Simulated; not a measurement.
All-electron atom: Md3+ in [Rn] 5f12.

All-electron calculation, Dirac Kohn-Sham, PBEsol, spin-unpolarised, spherical densities, finite nucleus; open shells are shared between the two j in proportion to 2j + 1; Fermi nuclear charge, rms radius 5.89 fm (estimated from 0.836 A^(1/3) + 0.57 fm). Program: a radial shooting solver on a logarithmic mesh with Libxc functionals.

Energy parts (eV):
part                       energy
total                  -974197.31
kinetic                1262723.51
electron-nucleus      -2577299.14
Hartree                 355688.19
exchange-correlation    -15309.86

Orbitals (lengths in bohr, moments of r in powers of bohr; r(90%) holds 90 % of the orbital's charge):
orbital     occ.  eigenvalue (eV)      <r^2>  r(90%)  small-component weight
1s1/2          2        -145750.1  0.0001991  0.0221                1.59e-01
2s1/2          2        -28262.99   0.002883  0.0777                3.82e-02
2p1/2          2        -27392.44   0.001935  0.0666                3.85e-02
2p3/2          4        -21237.37   0.003089  0.0819                3.11e-02
3s1/2          2        -7360.703    0.01875   0.189                1.33e-02
3p1/2          2        -6951.272    0.01663   0.181                1.33e-02
3p3/2          4        -5498.908    0.02265   0.209                1.11e-02
3d3/2          4        -4853.493    0.01678   0.186                1.10e-02
3d5/2          6        -4576.544    0.01835   0.194                1.05e-02
4s1/2          2        -1993.049    0.08534   0.394                5.00e-03
4p1/2          2        -1801.002    0.08397   0.394                4.91e-03
4p3/2          4        -1404.875     0.1095   0.448                4.07e-03
4d3/2          4        -1101.556     0.1063   0.449                3.85e-03
4d5/2          6        -1031.628     0.1140   0.464                3.66e-03
4f5/2          6        -631.7791     0.1025   0.456                3.31e-03
4f7/2          8        -612.2343     0.1060   0.463                3.23e-03
5s1/2          2        -482.4688     0.3466   0.785                1.75e-03
5p1/2          2        -402.3230     0.3680   0.813                1.65e-03
5p3/2          4        -298.5333     0.4806   0.929                1.33e-03
5d3/2          4        -181.1338     0.5774    1.03                1.11e-03
5d5/2          6        -165.8092     0.6234    1.08                1.04e-03
6s1/2          2         -91.1776      1.659    1.73                4.30e-04
6p1/2          2         -66.8094      2.032    1.93                3.50e-04
6p3/2          4         -50.1144      2.864    2.30                2.46e-04
5f5/2    5.14286         -36.7558      1.256    1.61                5.79e-04
5f7/2    6.85714         -34.4822      1.340    1.67                5.50e-04

The highest occupied level is 5f7/2 at -34.482 eV. The electron density at the nucleus is 1.326e+07 e/bohr^3. The density falls to 0.001 e/bohr^3 at r = 3.29 bohr.

Time and hardware: the calculation behind this needed 0.27 s on one thread of Arm Neoverse N1. The host was shared, so the time is rough.
